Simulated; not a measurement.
Reactions of C2H5F3OTi (`CC[O][Ti]([F])([F])[F]`).

Computed with an electronic-structure code on PBE0-D4/def2-TZVP structures; ΔE is electronic, products minus reactants. CCSD(T)/CBS is the MP2 limit (def2-TZVPP, def2-QZVPP) plus CCSD(T) − MP2 in def2-TZVPP, frozen cores. This one scheme is used for every species. Functionals use def2-TZVPP. Elements past krypton have def2 core potentials. For I, In, Ti outer-core shells are correlated without core-valence functions, which leaves a few kJ/mol of doubt a bond. Scalar relativity is left out up to krypton. Each species was taken in one conformer, which may not be the lowest.

```
                                                                                 reaction  CCSD(T)/CBS(def2) (kJ/mol)
                      `CC[O][Ti]([F])([F])[F]` + `C#C` → `C#[C][Ti]([F])([F])[F]` + `CCO`                         127
     `CC[O][Ti]([F])([F])[F]` + `BN[SiH2]Cl` → `BN(CC)[SiH2]Cl` + `[OH][Ti]([F])([F])[F]`                           3
                 `CC[O][Ti]([F])([F])[F]` + `CC#CC` → `CC#CCCC` + `[OH][Ti]([F])([F])[F]`                           ?
    `CC[O][Ti]([F])([F])[F]` + `[Cl][InH][I]` → `[F][Ti]([F])([F])[I]` + `CC[O][InH][Cl]`                           ?
                          `CC[O][Ti]([F])([F])[F]` + H–F → `[F][Ti]([F])([F])[F]` + `CCO`                          -7
`CC[O][Ti]([F])([F])[F]` + `[NH2][InH][Cl]` → `[NH2][Ti]([F])([F])[F]` + `CC[O][InH][Cl]`                          57
```

Fill in the missing values. (Best estimate.)

The program gave: `CC[O][Ti]([F])([F])[F]` + `CC#CC` → `CC#CCCC` + `[OH][Ti]([F])([F])[F]`: -21.7 kJ/mol; `CC[O][Ti]([F])([F])[F]` + `[Cl][InH][I]` → `[F][Ti]([F])([F])[I]` + `CC[O][InH][Cl]`: +127.3 kJ/mol.

Largest T1 diagnostic: 0.024, for `[NH2][Ti]([F])([F])[F]`.

Wall-clock times of runs on species here (2 to 16 atoms): PBE0-D4/def2-TZVPP single point (16 runs), 0.15 to 6 s each on 2 to 4 threads, plus one NVIDIA H100 GPU for 3 of the runs; PBE0-D4/def2-TZVP vibrational analysis (15 runs), 1.2 s to 2.6 min each on 2 to 4 threads, plus one NVIDIA H100 GPU for 2 of the runs. They ran on various AMD EPYC, Arm Neoverse and Intel Xeon processors (where recorded). Some hosts and some GPUs were shared, and the program was a development build.
